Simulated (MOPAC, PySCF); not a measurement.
C₂H₇AlO, SMILES `[CH3][Al]([CH3])[OH]` (C–Al–O–H torsion 2°), neutral singlet in the gas phase. 

Cartesian coordinates (Å):
```xyz
11

C      1.6400    -0.5866    -0.1215
Al    -0.0414     0.3986     0.0075
C     -1.8023    -0.4188     0.1120
O     -0.0327     2.1052     0.0320
H      1.9899    -0.6243    -1.1598
H      2.4438    -0.1234     0.4589
H      1.5420    -1.6232     0.2134
H     -1.8268    -1.4310    -0.3006
H     -2.1298    -0.4967     1.1552
H     -2.5573     0.1792    -0.4059
H      0.7745     2.6210     0.0089
```
Charge 0, multiplicity 1.

All levels are single points at this geometry (r2SCAN-D4/def2-TZVP); Pople sets use spherical d functions. Orbital energies aren't observables, and empty levels follow the basis.

B3LYP/6-311+G** in PySCF gives gap (eV) = 6.82.

Problem. Estimate the gap (eV) from each of these levels: PBE-D3(BJ)/def2-TZVP in PySCF; r2SCAN-D4/def2-TZVP in PySCF; B3LYP/3-21G in PySCF; B3LYP/6-31G* in PySCF; B3LYP/LANL2DZ in PySCF; M06-2X/6-31G* in PySCF; PBE/6-31G* in PySCF; HF/3-21G in PySCF; HF/6-31G* in PySCF; HF/STO-3G in PySCF; PM6 in MOPAC; PM7 in MOPAC.

Solution. 
```
level                          gap (eV)
-----------------------------  --------
PBE-D3(BJ)/def2-TZVP in PySCF      5.63
r2SCAN-D4/def2-TZVP in PySCF       6.29
B3LYP/3-21G in PySCF               7.23
B3LYP/6-31G* in PySCF              7.20
B3LYP/LANL2DZ in PySCF             7.25
M06-2X/6-31G* in PySCF             9.37
PBE/6-31G* in PySCF                5.55
HF/3-21G in PySCF                 13.63
HF/6-31G* in PySCF                13.50
HF/STO-3G in PySCF                17.93
PM6 in MOPAC                      13.00
PM7 in MOPAC                      12.29
```
